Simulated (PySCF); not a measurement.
Calculation: ωB97X-D3(BJ)/def2-TZVP // PBE0-D3(BJ)/def2-SVP (PySCF). Gas-phase values, no solvent. One relaxed conformer stands for a flexible species; it need not be the lowest. Delta-SCF ions had no search for a lower state. Excitations are Tamm–Dancoff values on a coarser integration grid. The basis has no diffuse functions, so Rydberg states are missing or too high.

Reference species (SMILES): `C1=[CH][GaH][C](c2cccs2)=C1` (Ga–C–C–S torsion 180°) (neutral, multiplicity 1).

```yaml
vertical ionisation energy (Delta-SCF): 7.43 eV
S1 oscillator strength: 0.145
hole reorganisation energy (four-point): 0.520 eV
S1 excitation (TDA): 2.98 eV
```

After one change: the vertical ionisation energy (Delta-SCF) goes up by 0.13 eV; the S1 oscillator strength rises by 0.309; the hole reorganisation energy (four-point) falls by 0.020 eV; the S1 excitation (TDA) goes up by 0.95 eV.

Q: What was changed between the two runs? The new species is one of these.
A) `c1csc(-c2ccc[se]2)c1` (S–C–C–Se torsion 180°)
B) `F[Si]1(F)C=CC=C1c1cccs1` (Si–C–C–S torsion 180°)
C) `CB1C=CC=C1c1cccs1` (C–C–C–S torsion 5°)
D) `C1=[CH][GeH2][C](c2cccs2)=C1` (Ge–C–C–S torsion 180°)

A: D, `C1=[CH][GeH2][C](c2cccs2)=C1` (Ge–C–C–S torsion 180°)
